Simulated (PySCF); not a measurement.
Intended: C8H9, charge +1, singlet, geometry from GFN2-xTB (a state made from the parent by changing its charge), M06L/3-21G (PySCF).

The PySCF input:
```python
from pyscf import gto, scf, dft

mol = gto.M(
    atom='''
C     2.96630192   -0.18239839    0.33901640
C     1.49909473   -0.08997287    0.20555218
C     0.80282385   -0.16414967   -1.04308703
C    -0.56080538   -0.07822038   -1.19432496
C    -1.41522483    0.09389065   -0.11122668
C    -2.89284472    0.19129128   -0.19272199
C    -0.79570336    0.17616973    1.16783160
C     0.51513597    0.07047083    1.08054290
H     3.44044816   -0.34368133   -0.62432646
H     3.22738865   -1.00467227    1.00501912
H     3.35699440    0.73691049    0.77566619
H     1.45174738   -0.29773502   -1.89824231
H    -0.97660257   -0.14730650   -2.18924576
H    -3.24831838    1.12135221    0.24874864
H    -3.36535639   -0.63045357    0.34467698
H    -3.36535639   -0.63045357    0.34467698
H    -3.21426591    0.15506552   -1.23038710
H    -1.38470460    0.30803328    2.05859603
''',
    basis='3-21g',
    charge=1,
    verbose=4,
)

mf = dft.RKS(mol)
mf.xc = 'm06l'
mf.kernel()
```

The log (banner, timings and long lists left out):

```
Traceback (most recent call last):
  File "input.py", line 3, in <module>
  File "site-packages/pyscf/gto/mole.py", line 119, in M
  File "site-packages/pyscf/gto/mole.py", line 2604, in build
  File "site-packages/pyscf/gto/mole.py", line 2392, in nelec
RuntimeError: Electron number 57 and spin 0 are not consistent
Note mol.spin = 2S = Nalpha - Nbeta, not 2S+1
```

Task: Find the mistake and give the fix.

Result: The line of atom 15 was pasted twice. The program stops before any SCF cycle: `RuntimeError: Electron number 57 and spin 0 are not consistent`. Mend: delete the second copy.
```diff
-H    -3.36535639   -0.63045357    0.34467698
```
The mended run converges to -308.19415 Eh.
